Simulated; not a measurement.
The numbers below are computed, except where a source is named.
Db3+, 102 electrons, occupied as [Rn] 5f14 6d2. Code: a radial shooting solver on a logarithmic mesh with Libxc functionals. Model: Dirac Kohn-Sham, BLYP, spin-unpolarised, spherical densities, point nucleus; open shells fill j = l - 1/2 first.

Unscreened Slater integrals over Kohn-Sham orbitals (eV). Large and small components are both included. Empty in this configuration: 6d5/2.

integral          value
F0(6d3/2,6d3/2)  12.119
F2(6d3/2,6d3/2)  6.4752
F0(6d3/2,5f7/2)  15.040
F2(6d3/2,5f7/2)  4.6701
G3(6d3/2,5f7/2)  1.7536
G5(6d3/2,5f7/2)  1.3499
F0(6d3/2,5f5/2)  15.094
F2(6d3/2,5f5/2)  4.5486
G1(6d3/2,5f5/2)  2.0093
G3(6d3/2,5f5/2)  1.6273
F0(6d3/2,6p3/2)  13.778
F2(6d3/2,6p3/2)  6.9042
G1(6d3/2,6p3/2)  8.1373
G3(6d3/2,6p3/2)  5.0788
F0(6d3/2,6d5/2)  11.792
F2(6d3/2,6d5/2)  6.2908
G2(6d3/2,6d5/2)  6.2691
G4(6d3/2,6d5/2)  4.1845
F0(5f7/2,5f7/2)  27.080
F2(5f7/2,5f7/2)  13.544
F4(5f7/2,5f7/2)  8.9063
F6(5f7/2,5f7/2)  6.5672
F0(5f7/2,5f5/2)  27.457
F2(5f7/2,5f5/2)  13.736
F4(5f7/2,5f5/2)  9.0373
G2(5f7/2,5f5/2)  13.705
G4(5f7/2,5f5/2)  9.0208
G6(5f7/2,5f5/2)  6.6546
F0(5f7/2,6p3/2)  19.443
F2(5f7/2,6p3/2)  7.8802
G2(5f7/2,6p3/2)  4.3033
G4(5f7/2,6p3/2)  3.2967
F0(5f7/2,6d5/2)  14.346
F2(5f7/2,6d5/2)  4.2038
F4(5f7/2,6d5/2)  2.1010
G1(5f7/2,6d5/2)  1.8043
G3(5f7/2,6d5/2)  1.4713
G5(5f7/2,6d5/2)  1.1422
F0(5f5/2,5f5/2)  27.850
F2(5f5/2,5f5/2)  13.949
F4(5f5/2,5f5/2)  9.1865
F0(5f5/2,6p3/2)  19.562
F2(5f5/2,6p3/2)  7.7588
G2(5f5/2,6p3/2)  4.0453
G4(5f5/2,6p3/2)  3.1296
F0(5f5/2,6d5/2)  14.392
F2(5f5/2,6d5/2)  4.0881
F4(5f5/2,6d5/2)  2.0108
G1(5f5/2,6d5/2)  1.6317
G3(5f5/2,6d5/2)  1.3611
G5(5f5/2,6d5/2)  1.0646
F0(6p3/2,6p3/2)  16.637
F2(6p3/2,6p3/2)  9.1155
F0(6p3/2,6d5/2)  13.267
F2(6p3/2,6d5/2)  6.4478
G1(6p3/2,6d5/2)  7.2635
G3(6p3/2,6d5/2)  4.5455
F0(6d5/2,6d5/2)  11.497
F2(6d5/2,6d5/2)  6.1542
F4(6d5/2,6d5/2)  4.1066

The calculation behind this took 0.23 s of wall time on one thread (processor not recorded).
